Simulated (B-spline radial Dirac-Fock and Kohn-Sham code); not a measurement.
## Relativistic shifts of the levels of Ra⁴⁺

System: radium as Ra⁴⁺, [Xe] 4f14 5d10 6s2 6p4.

Both columns are ΔSCF binding energies of the configuration average from a radial atomic solver: non-relativistic Hartree-Fock with a point nucleus, and Dirac-Fock with a finite nucleus and the Coulomb interaction alone, averaged over the two j levels with weights 2j+1.

| shell | Hartree-Fock (eV) | Dirac-Fock (eV) | shift (eV) | shift (%) |
| --- | --- | --- | --- | --- |
| 1s | 92170.4 | 104586.8 | +12416.37 | +13.47 |
| 2s | 15977.5 | 19371.1 | +3393.62 | +21.24 |
| 2p | 15407.5 | 16566.6 | +1159.06 | +7.52 |
| 3s | 4031.4 | 4894.7 | +863.36 | +21.42 |
| 3p | 3756.1 | 4083.9 | +327.77 | +8.73 |
| 3d | 3247.5 | 3217.5 | -29.97 | -0.92 |
| 4s | 1040.1 | 1266.8 | +226.73 | +21.80 |
| 4p | 914.4 | 994.4 | +80.06 | +8.76 |
| 4d | 682.3 | 669.3 | -13.02 | -1.91 |
| 4f | 361.5 | 329.3 | -32.14 | -8.89 |
| 5s | 256.1 | 304.9 | +48.79 | +19.05 |
| 5d | 121.9 | 115.3 | -6.55 | -5.37 |
| 6s | 67.48 | 76.60 | +9.11 | +13.50 |
| 6p | 53.42 | 55.03 | +1.61 | +3.02 |

Relativity binds 1s, 2s, 2p, 3s, 3p, 4s, 4p, 5s, 6s, 6p more strongly, among those listed most of all 4s in relative terms, and 3d, 4d, 4f, 5d more weakly, because the contracted s and p shells screen the nucleus better.

Values without a named source are computed, but for edge energies of neutral atoms, which are taken from tables.
